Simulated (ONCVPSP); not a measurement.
Pseudopotentials across the periodic table

Generated with ld1.x 7.5 (TM, RRKJ, ultrasoft, PAW), atompaw 4.2 or ONCVPSP 4.0.1. The cutoff is in Ry: for ld1.x and atompaw files where the sum of valence levels is converged to 10 mRy in a Bessel basis, for ONCV files where the hardest occupied wave has 1 mHa per electron of residual kinetic energy. The error is the largest all-electron minus pseudo excitation energy over each file’s own test configurations (ionisations up to +4, promotions, holes and added fractions of an electron), all of which were solved. The labels leave out finer settings (local radius, basis sizes, second energies), which also bear on the numbers. Spin-polarised tests are not counted. The rows are a selection from randomly drawn settings: files with unsolved tests, undetermined cutoffs or missed reference levels are left out.

A true bound ghost makes a file unfit for plane-wave use even where its test errors are small: the radial tests pick states by their node count and pass the ghost by.

| element | potential | cutoff (Ry) | largest error (meV) | bound ghosts |
| --- | --- | --- | --- | --- |
| F | ONCV, PBE, scalar-relativistic, rc 0.80/1.30/1.35 (spd), local smoothed, core correction no, reference 2s2 2p5, qcut 9.7/8.9/6, projectors 2/2/2 | 86 | +1059 | none |
| Sc | ONCV, LDA (Perdew-Wang 92), scalar-relativistic, rc 1.90/1.30/2.95 (spd), local smoothed, core correction yes, reference 3s2 3p6 3d1 4s2, qcut 4.8/9/5.5, projectors 2/2/2 | 50 | +509 | none |
| Fe | ONCV, BLYP, scalar-relativistic, rc 0.85/0.95/1.30 (spd), local smoothed, core correction yes, reference 3s2 3p6 3d6, qcut 8.7/8.7/12.9, projectors 2/3/2 | 382 | +20 | none |
| Pd | ONCV, LDA (Perdew-Wang 92), scalar-relativistic, rc 1.05/1.10/2.05 (spd), local smoothed, core correction yes, reference 4s2 4p6 4d8.5, qcut 7.3/6.5/8.2, projectors 2/2/2 | 253 | +4.6 | none |
| Cd | ONCV, LDA (Perdew-Wang 92), fully relativistic, rc 1.50/1.60/1.55 (spd), local smoothed, core correction yes, reference 4s2 4p6 4d10 5s1, qcut 8.8/9.5/11.7, projectors 2/3/2 | 77 | +15 | none |
| Pm | ONCV, PBE, scalar-relativistic, rc 2.10/2.20/3.40 (spd), local smoothed, core correction yes, reference 5s2 5p6 5d2 6s1, qcut 4.4/5.3/3.8, projectors 2/1/1 | 19 | -34 | none |
| Ho | ONCV, PBE, scalar-relativistic, rc 2.20/2.85/2.85 (spd), local smoothed, core correction yes, reference 5s2 5p6 5d1 6s1.5 6p0.5, qcut 4.3/6/6.1, projectors 2/2/1 | 19 | -250 | none |
| Np | ONCV, LDA (Perdew-Wang 92), fully relativistic, rc 2.30/2.90/3.20/1.30 (spdf), local smoothed, core correction yes, reference 5f4 6s2 6p6 6d1, qcut 6.1/4.7/5.8/8.1, projectors 2/3/2/3 | 322 | +26 | s, p3/2, d5/2, p1/2, d3/2 |

Q: Fill in the row for F: ONCV, PBEsol, non-relativistic, rc 0.60/0.90 (sp), local smoothed, core correction yes, reference 2s2 2p5, qcut 11.9/7.4, projectors 2/2.

A: cutoff 591 Ry, largest error +239 meV, bound ghosts: s.

Q: Fill in the row for Rh: ONCV, LDA (Perdew-Wang 92), scalar-relativistic, rc 1.45/1.85/2.00 (spd), local smoothed, core correction yes, reference 4s2 4p6 4d8 5s1, qcut 7.9/5.8/8.2, projectors 2/2/2.

A: cutoff 53 Ry, largest error +12 meV, bound ghosts: none.

Time and hardware: 10 timed runs behind this took 3.1 to 15 s of wall time each (median 4.5 s), on one thread (processor not recorded).
